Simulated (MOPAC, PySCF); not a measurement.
C7H13BS, SMILES `B[C@@H]1C[C@@]2(S)CC[C@@H]1C2`, neutral singlet in the gas phase. 

Cartesian coordinates (Å):
SMILES: B[C@@H]1C[C@@]2(S)CC[C@@H]1C2
```xyz
22

B      2.4375    -0.9330     0.6794
C      1.0889    -0.7038    -0.0529
C      0.8595     0.6632    -0.7561
C     -0.5496     1.0522    -0.2842
S     -1.0009     2.7868    -0.5423
C     -1.5690     0.1297    -0.9789
C     -1.3573    -1.2277    -0.2630
C     -0.2241    -0.9284     0.7293
C     -0.5671     0.5048     1.1500
H      3.4506    -0.4076     0.2714
H      2.5164    -1.7075     1.6084
H      1.2096    -1.5162    -0.8128
H      1.5926     1.4157    -0.4248
H      0.9175     0.6188    -1.8532
H      0.0354     3.3175     0.1432
H     -1.3950     0.0878    -2.0643
H     -2.5907     0.5099    -0.8253
H     -1.0958    -2.0418    -0.9559
H     -2.2690    -1.5370     0.2706
H     -0.1319    -1.6645     1.5401
H      0.1952     0.9735     1.7934
H     -1.5530     0.6079     1.6278
```
Charge 0, multiplicity 1.

All levels are single points at this geometry (PBE0-D3(BJ)/def2-SVP); Pople sets use spherical d functions. Orbital energies aren't observables, and empty levels follow the basis.

M06-2X/6-31G* in PySCF gives dipole (D) = 1.50.

Estimate the dipole (D) from each of these levels: PBE0-D3(BJ)/def2-TZVP in PySCF; ωB97X-D3(BJ)/def2-TZVP in PySCF; B3LYP/3-21G in PySCF; B3LYP/LANL2DZ in PySCF; BP86/6-31G* in PySCF; PBE/6-31G* in PySCF; PM3 in MOPAC; PM7 in MOPAC.


| level | dipole (D) |
|---|---|
| PBE0-D3(BJ)/def2-TZVP in PySCF | 1.38 |
| ωB97X-D3(BJ)/def2-TZVP in PySCF | 1.41 |
| B3LYP/3-21G in PySCF | 1.60 |
| B3LYP/LANL2DZ in PySCF | 1.55 |
| BP86/6-31G* in PySCF | 1.42 |
| PBE/6-31G* in PySCF | 1.42 |
| PM3 in MOPAC | 1.65 |
| PM7 in MOPAC | 2.10 |
